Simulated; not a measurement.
Problem. All-electron atom: the meitnerium ion Mt17+ in [Rn] 5f6. Method: Dirac Kohn-Sham, LDA (Slater exchange, Perdew-Wang correlation), spin-unpolarised, spherical densities, finite nucleus; open shells fill j = l - 1/2 first; Fermi nuclear charge, rms radius 6.02 fm (estimated from 0.836 A^(1/3) + 0.57 fm); computed with a radial shooting solver on a logarithmic mesh with Libxc functionals.

Spin-orbit splittings of the eigenvalues, e(l+1/2) - e(l-1/2), with zeta = 2 splitting/(2l+1) and mean radii in bohr:

shell  occ.  splitting (eV)  zeta (eV)  <r> j=l-1/2  <r> j=l+1/2
2p        6            9284       6189      0.03321      0.04606
3p        6            2230       1487       0.1039       0.1268
3d       10           394.6      157.8       0.1082       0.1145
4p        6           630.5      420.3       0.2362       0.2783
4d       10           105.0      42.01       0.2699       0.2812
4f       14               ?          ?       0.2605       0.2658
5p        6           183.2      122.2       0.4824       0.5607
5d       10           27.73      11.09       0.5890       0.6111
5f        6           6.450      1.843       0.6764       0.6875
6p        6           53.63      35.76       0.9385        1.070
6d        0           7.953      3.181        1.173        1.207
7p        0           22.15      14.77        1.607        1.778

Estimate the 4f splitting.

Solution. 30.67 eV (zeta = 8.763 eV).

Run time: the calculation behind this took 0.25 s of wall time on one thread of Arm Neoverse N1. The host was shared, so the time is rough.
